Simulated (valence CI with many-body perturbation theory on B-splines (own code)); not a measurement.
Sg92+: what the settings do

Computed by relativistic CI+MBPT: four valence electrons over a frozen Dirac-Fock core [Ne], a basis of 6 s, 6 p, 5 d, 3 f, 1 g functions for each j, with the one-electron correlation potential Σ1, the two-electron term Σ2, the three-electron term Σ3, Breit, model QED; selected CI, second order for the rest, scaled by the run's own slope (own B-spline code, finite nucleus).

No measured spectrum was set against this ion. As an estimate, large intervals hold to a few tenths of a per cent, small ones and those within an open d or f shell to about a per cent.

The reference run has the lowest level (3s^2 3p1/2^2) J=0 and an ionisation energy of 16590.1 eV. Its largest variational space holds 9998 state functions.

Levels are named by their leading jj configuration (3d3/2^4 stands for four electrons in 3d with j = 3/2), which in mixed levels can hold well under half, so a name can repeat and another be missing.

Changed runs:
A. averaging of valence orbitals over low configurations on → off
B. shift of the energy in Σ1 (hartree) 0 → 102.4
C. highest l with Σ1, explicit Σ2 and valence Breit (higher l get mean screening factors) 3 → 0
D. correlating orbitals by l 3 3 3 2 1 → 2 2 1 1 0; natural orbitals for correlation on → off (bad on purpose)

Excitation energies of the reference run in eV, and shifts in cm⁻¹:

```csv
Level,Reference,A,B,C,D
(3s^2 3p1/2 3p3/2) J=1,2183.8,+34,+478,+5210,-3256
(3s^2 3p1/2 3p3/2) J=2,2196.3,+30,+477,+18880,-2880
(3s 3p1/2^2 3p3/2) J=2,2494.9,+21,+198,-12610,-3580
(3s 3p1/2^2 3p3/2) J=1,2527.3,+74,+241,-15745,-2844
(3s^2 3p1/2 3d3/2) J=2,2531.5,+181,+340,+17135,-3131
(3s^2 3p1/2 3d3/2) J=1,2619.0,+160,+298,+3344,-1574
(3s 3p1/2^2 3d3/2) J=1,2851.0,+191,+59,-31108,-3217
(3s 3p1/2^2 3d3/2) J=2,2863.9,+185,+59,-19715,-2972
(3s^2 3p1/2 3d5/2) J=2,2988.1,+251,+538,+1368,-3512
(3s^2 3p1/2 3d5/2) J=3,2992.6,+267,+540,+21773,-2867
(3s 3p1/2^2 3d5/2) J=3,3300.4,+259,+253,-13430,-3659
(3s 3p1/2^2 3d5/2) J=2,3324.6,+263,+253,-23636,-2718
Ionisation energy (eV),16590.1,+0.0055,+0.18,+11.4,-1.1
```

Timing: 4 timed runs behind this took 3.8 to 6.1 s of wall time each, on one thread of AMD EPYC 9R45 (Zen 5). The hosts were shared with other jobs, which can slow a run.
